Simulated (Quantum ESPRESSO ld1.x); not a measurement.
The numbers below are computed, except where a source is named.
Np57+, configuration [Kr] (the NIST ground configuration). Level of theory: Dirac Kohn-Sham, LDA (Slater exchange, Perdew-Zunger correlation), spin-unpolarised, spherical densities, point nucleus (ld1.x of Quantum ESPRESSO 7.5).

Unscreened Slater integrals over Kohn-Sham orbitals (hartree). Large and small components are both included. Empty in this configuration: 4d3/2, 4d5/2, 5s1/2.

integral           value
F0(5s1/2,5s1/2)   1.8493
F0(5s1/2,4d5/2)   2.1765
G2(5s1/2,4d5/2)  0.25588
F0(5s1/2,4d3/2)   2.1891
G2(5s1/2,4d3/2)  0.24773
F0(5s1/2,4p3/2)   2.1638
G1(5s1/2,4p3/2)  0.23804
F0(5s1/2,4p1/2)   2.2103
G1(5s1/2,4p1/2)  0.23155
F0(4d5/2,4d5/2)   3.0006
F2(4d5/2,4d5/2)   1.5174
F4(4d5/2,4d5/2)   1.0354
F0(4d5/2,4d3/2)   3.0353
F2(4d5/2,4d3/2)   1.5303
G2(4d5/2,4d3/2)   1.5154
G4(4d5/2,4d3/2)   1.0348
F0(4d5/2,4p3/2)   2.9569
F2(4d5/2,4p3/2)   1.4950
G1(4d5/2,4p3/2)   1.8180
G3(4d5/2,4p3/2)   1.1755
F0(4d5/2,4p1/2)   3.0868
G3(4d5/2,4p1/2)   1.2400
F0(4d3/2,4d3/2)   3.0719
F2(4d3/2,4d3/2)   1.5467
F0(4d3/2,4p3/2)   2.9894
F2(4d3/2,4p3/2)   1.5025
G1(4d3/2,4p3/2)   1.7911
G3(4d3/2,4p3/2)   1.1632
F0(4d3/2,4p1/2)   3.1258
G1(4d3/2,4p1/2)   1.9902
F0(4p3/2,4p3/2)   2.9265
F2(4p3/2,4p3/2)   1.5053
F0(4p3/2,4p1/2)   3.0474
G2(4p3/2,4p1/2)   1.4769
F0(4p1/2,4p1/2)   3.1949

Time and hardware: the run behind this took 1.1 s on one thread (processor not recorded).
